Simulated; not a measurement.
A set of 12 reactions (hydrogenolysis), with CCSD(T)/CBS values in kJ/mol:

| reaction | ΔE |
| --- | --- |
| `NCCCF` + H₂ → `CCCN` + H–F | -105.4 |
| `C[N](C)[Mg][F]` + H₂ → `[F][MgH]` + `CNC` | 23.4 |
| `O[SiH](S)CCl` + H₂ → `O[SiH2]S` + `CCl` | -18.3 |
| `C[O][SnH]([NH2])[F]` + H₂ → `[NH2][SnH2][F]` + CH₃OH | 10.3 |
| `[OH][Mg][O][SiH3]` + H₂ → `[OH][MgH]` + `O[SiH3]` | 138.1 |
| `NCCC=O` + H₂ → `C=O` + `CCN` | -28.0 |
| `FCN[SiH2]F` + H₂ → `F[SiH3]` + `NCF` | 46.1 |
| `B/C=C/[SiH3]` + H₂ → `C=C[SiH3]` + BH₃ | 7.6 |
| `[SiH3][O][Al]([Cl])[Cl]` + H₂ → `[Cl][AlH][Cl]` + `O[SiH3]` | 137.7 |
| `B[CH](O)[GeH3]` + H₂ → `B[CH2][GeH3]` + H₂O | -135.4 |
| `CCB(F)CC` + H₂ → `CCBCC` + H–F | 133.0 |
| `CCB(F)CC` + H₂ → `CCB(C)F` + CH₄ | -77.7 |

Program: an electronic-structure code. Geometries: PBE0-D4/def2-TZVP. ΔE: electronic, gas phase. CBS: MP2 limit from def2 TZ/QZ plus the TZ coupled-cluster correction, frozen cores. This one scheme is used for every species. DFT in def2-TZVPP. B3LYP here is the variant with VWN-RPA as its local correlation; programs differ in this. Elements past krypton have def2 core potentials. For Ge, Mg, Sn outer-core shells are correlated without core-valence functions, which leaves a few kJ/mol of doubt a bond. Scalar relativity is left out up to krypton. One conformer a species, not always the lowest.

**Question.** Give the mean, mean absolute and largest difference (level minus CCSD(T)/CBS, kJ/mol) for: PBE-D4, r2SCAN-D4, PBE0-D4, B3LYP-D4, PBE, r2SCAN, B3LYP, HF/def2-TZVPP, MP2/def2-TZVPP, SCS-MP2/def2-TZVPP, HF/def2-QZVPP, MP2/def2-QZVPP, HF/CBS(def2), MP2/CBS(def2). (An estimate is asked.)

**Answer.** The program gave:
```json
{"level": "PBE-D4", "mean": "1.4", "mean absolute": "9.2", "largest": "30.0"}
{"level": "r2SCAN-D4", "mean": "4.2", "mean absolute": "6.2", "largest": "20.0"}
{"level": "PBE0-D4", "mean": "-3.0", "mean absolute": "7.3", "largest": "-17.7"}
{"level": "B3LYP-D4", "mean": "0.4", "mean absolute": "5.5", "largest": "13.5"}
{"level": "PBE", "mean": "-3.2", "mean absolute": "10.9", "largest": "26.2"}
{"level": "r2SCAN", "mean": "2.9", "mean absolute": "6.1", "largest": "19.1"}
{"level": "B3LYP", "mean": "-7.0", "mean absolute": "10.8", "largest": "-18.0"}
{"level": "HF/def2-TZVPP", "mean": "-18.6", "mean absolute": "20.0", "largest": "-34.0"}
{"level": "MP2/def2-TZVPP", "mean": "2.8", "mean absolute": "3.4", "largest": "8.1"}
{"level": "SCS-MP2/def2-TZVPP", "mean": "-0.8", "mean absolute": "2.5", "largest": "-5.1"}
{"level": "HF/def2-QZVPP", "mean": "-18.1", "mean absolute": "19.4", "largest": "-34.0"}
{"level": "MP2/def2-QZVPP", "mean": "3.9", "mean absolute": "5.0", "largest": "10.4"}
{"level": "HF/CBS(def2)", "mean": "-18.0", "mean absolute": "19.3", "largest": "-34.1"}
{"level": "MP2/CBS(def2)", "mean": "4.3", "mean absolute": "5.8", "largest": "11.5"}
```

The largest T1 diagnostic in the set is 0.015, for `C=O` (customary mark 0.02).

CCSD(T)/CBS is a level of theory with its own doubt, and the functionals carry their triple-zeta basis error, so these figures describe this set and don't rank the functionals.

Wall-clock times of runs on species here (2 to 16 atoms): PBE-D4/def2-TZVPP single point (34 runs), 0.1 to 16 s each on 2 to 4 threads; B3LYP-D4/def2-TZVPP single point (34 runs), 0.1 to 17 s each on 2 to 4 threads; r2SCAN-D4/def2-TZVPP single point (34 runs), 0.2 to 15 s each on 2 to 4 threads; PBE0-D4/def2-TZVP relaxation (34 runs), 0.15 s to 7 min each on 2 to 4 threads, plus one NVIDIA H100 GPU for one of the runs; MP2/def2-QZVPP single point (21 runs), 4.3 s to 1.7 min each on 2 to 4 threads; PBE0-D4/def2-TZVP vibrational analysis (32 runs), 0.15 s to 6.5 min each on 2 to 4 threads, plus one NVIDIA H100 GPU for one of the runs. They ran on various AMD EPYC, Arm Neoverse and Intel Xeon processors (where recorded). Some hosts and some GPUs were shared with other jobs. The program was a development build.
